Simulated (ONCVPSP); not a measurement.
nobelium (No): one change to an ONCV potential, before and after

nobelium, optimised norm-conserving Vanderbilt (ONCV), made with ONCVPSP 4.0.1 (PBE, scalar-relativistic). Core [Xe] 4f14 5d10, reference 5f14 6s2 6p6 (charge +2). Waves: 6s: rc 1.20 bohr, ncon 4, nbas 7, qcut 4.5 1/bohr, 2 projectors, debl 2.1 Ha; 6p: rc 1.85 bohr, ncon 4, nbas 8, qcut 8.9 1/bohr, 2 projectors, debl 0.3 Ha; d scattering state at 0.3 Ha: rc 1.45 bohr, ncon 4, nbas 8, qcut 6.2 1/bohr, 2 projectors, debl 1.5 Ha; 5f: rc 0.85 bohr, ncon 4, nbas 7, qcut 14.8 1/bohr, 2 projectors, debl 0.4 Ha. Local part: polynomial inside 0.55 bohr (lpopt 5, dvloc0 2 Ha). Core correction: polynomial model core, fcfact 0.35.

In the s channel the program set the typed energies aside and used -2.913, 0.250 Ha. In the p channel the program set the typed energies aside and used -1.498, 0.250 Ha. In the d channel the program set the typed energies aside and used 0.050, 1.550 Ha. In the f channel the program set the typed energies aside and used -0.769, 0.250 Ha.

Change: s: qcut 3.2; p: qcut 6.4; d: qcut 4.4; f: qcut 10.6.

Cutoffs: the cutoffs (Ha) at which the residual kinetic energy of the hardest occupied pseudo-wave falls to 1 and 0.1 mHa per electron; they do not see the model core or the augmentation charge, which bear on the density cutoff. Errors are all-electron minus pseudo energies relative to the spin-unpolarised reference configuration.

Question: Predict the effect on cutoff, ghosts and configuration errors.

Answer: The potential gets harder (105 Ha and 242 Ha → 267 Ha and 307 Ha); the bound ghosts move from d, p, s to d, f, p, s; of the 4 tests that both files solve, the error grows in 1 and shrinks in 0 by more than 15 % and 0.3 meV (median size 19.5 → 28.6 meV).

```tsv
quantity	base	changed
cutoff, loose	105 Ha	267 Ha
cutoff, tight	242 Ha	307 Ha
loose cutoff by channel	s 79 Ha, p 22 Ha, f 105 Ha	s 84 Ha, p 16 Ha, f 267 Ha
bound ghosts	s, p, d	s, p, d, f
GHOST(+) flags under 300 eV	p at 85.5 eV	p at 70.3 eV
error for 5f14 6s2 6p6 7s2, meV [ΔE -19.82 eV]	+14	+14
error for 5f14 6s2 6p6 7s1, meV [ΔE -12.94 eV]	+9.3	+9.2
error for 5f13 6s2 6p6, meV [ΔE 28.71 eV]	+25	+43
error for 5f14 6s2 6p5 7s2, meV [ΔE 11.04 eV]	-73	-70
s: phases at 1.22 bohr within 0.05 rad from the reference energy up to (Ha; the scan ends near 5)	to the end of the scan	to the end of the scan
p: phases at 1.88 bohr within 0.05 rad from the reference energy up to (Ha; the scan ends near 5)	2.5	2.2
d: phases at 1.47 bohr within 0.05 rad from the reference energy up to (Ha; the scan ends near 5)	to the end of the scan	to the end of the scan
f: phases at 0.86 bohr within 0.05 rad from the reference energy up to (Ha; the scan ends near 5)	to the end of the scan	to the end of the scan
rms error of d²Exc/dni dnj with the model core, mHa	0.68	0.71
```

 A true bound ghost makes a file unfit for plane-wave use even where its test errors are small: the radial tests pick states by their node count and pass the ghost by.

Time and hardware: two timed runs behind this took 6.2 s of wall time each, on one thread (processor not recorded).
